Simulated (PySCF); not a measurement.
C3H5N2, SMILES c1c[nH+]c[nH]1, charge +1. Atoms are numbered in the order given.

```xyz
10

C      0.0000     0.6843     0.9759
C      0.0000    -0.6843     0.9759
N      0.0000    -1.0735    -0.3469
C      0.0000     0.0000    -1.1422
N      0.0000     1.0735    -0.3469
H      0.0000     1.3991     1.7959
H      0.0000    -1.3991     1.7959
H      0.0000    -2.0370    -0.6804
H      0.0000     0.0000    -2.2312
H      0.0000     2.0370    -0.6804
```
Charge +1, spin multiplicity 1.

Geometry: r2SCAN-D4/def2-SVP. The isomer is the one that the SMILES or the coordinates give; other isomers of the formula were not compared.

Two levels are set side by side: PBE/pcSseg-1 (PySCF) and B3LYP/pcSseg-1 (PySCF). GIAO shifts against NH3 (¹⁵N), TMS (¹H), TMS (¹³C) at the same level; non-relativistic, no solvent, atoms listed together averaged. Differences are taken from unrounded values.

| quantity | B3LYP |
|---|---|
| δ(¹³C) of C1, C2 (ppm) | 131.6 |
| δ(¹⁵N) of N3, N5 (ppm) | 203.3 |
| δ(¹³C) of C4 (ppm) | 139.8 |
| δ(¹H) of H6, H7 (ppm) | 8.15 |
| δ(¹H) of H8, H10 (ppm) | 9.96 |
| δ(¹H) of H9 (ppm) | 8.62 |

**Question.** What does PBE give, and how far is it from B3LYP? (The exact figures need the calculation; the answer reports its results.)

**Answer.** 
```csv
quantity,PBE,PBE minus B3LYP
"δ(¹³C) of C1, C2 (ppm)",128.6,-3.0
"δ(¹⁵N) of N3, N5 (ppm)",201.2,-2.1
δ(¹³C) of C4 (ppm),134.2,-5.6
"δ(¹H) of H6, H7 (ppm)",8.07,-0.08
"δ(¹H) of H8, H10 (ppm)",9.84,-0.13
δ(¹H) of H9 (ppm),8.47,-0.15
```

Rough cost on one machine, each run with all the roots and properties that it gave: B3LYP against PBE within a factor of 2.
